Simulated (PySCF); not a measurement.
Unknown compound

An unknown has the formula C6H6FN. Its calculated NMR data are:

1H NMR (400 MHz, computed): δ 7.30 (m, 1H), 6.54 (m, 1H), 6.44 (d, 1H), 6.40 (m, 1H), 3.46 (br s, 2H).

13C{1H} NMR (computed): δ 175.0, 156.4, 137.8, 113.3, 109.4, 105.1.

PySCF 2.14.0 with density-fitted response routines calculation with geometry: PBE0-D3(BJ)/def2-TZVP and σ from GIAO-B97-2/pcSseg-2; no relativistic terms, no solvent, one computed conformer, averaged over atoms made equivalent by symmetry, fast rotation or ring inversion.

Scale: 1H and 13C vs TMS (reference shieldings calculated alike).

Task: Which of these isomers gave the spectra?
A. Nc1ccccc1F
B. Nc1ccc(F)cc1
C. Nc1cccc(F)c1

Result: C. 

1. Rings plus π bonds: 4 (1 ring in the answer).
2. 6 carbon signals for 6 carbons: no two carbons are equivalent.
3. Carbon types of the structure: 2 × C, 4 × CH, leaving 2 H on heteroatoms.
4. δC 175.0: aromatic carbon bearing fluorine; an ipso carbon deshielded by its heteroatom.
5. δC 156.4: aromatic carbon bearing nitrogen; an ipso carbon deshielded by its heteroatom.
6. δC 137.8, 113.3, 109.4, 105.1: aromatic CH.
7. δH 7.30, 6.54, 6.44, 6.40: hydrogen on an aromatic CH.
8. δH 3.46: hydrogen on an aniline-type nitrogen; exchangeable; this is the value without hydrogen bonding to other molecules.

The others: Nc1ccc(F)cc1 would give 4 carbon signals, not 6; Nc1ccccc1F has carbons computed at 160.3, 142.5, 130.7, 123.2, 121.4, 120.6.

OH/NH shifts are gas-phase values; hydrogen bonding in solution moves them, usually downfield. Splittings by 19F in the carbon and heteronuclear signals aren't shown, as no couplings were computed. Shifts are as computed. Against solution values, carbons near 30 ppm lie about +3 ppm off and those near 130 ppm about +7 ppm. Of 1211 compounds with measured shifts, 218 miss one by over three times the rms of a fit or turn the order of signals round; such compounds aren't used in these exercises. No couplings were computed; multiplicities are counted from neighbouring protons, with m where these are inequivalent, close in shift, in a saturated or five-membered ring or joined by F or P, and br s for small geminal =CH2 splittings.

Time and hardware: 3 timed runs behind this (B97-2/pcSseg-2 NMR shielding; inputs of 14 atoms) needed 45 to 67 s of wall time each, on one thread of various Arm Neoverse and Intel Xeon processors. The hosts were shared with other jobs.
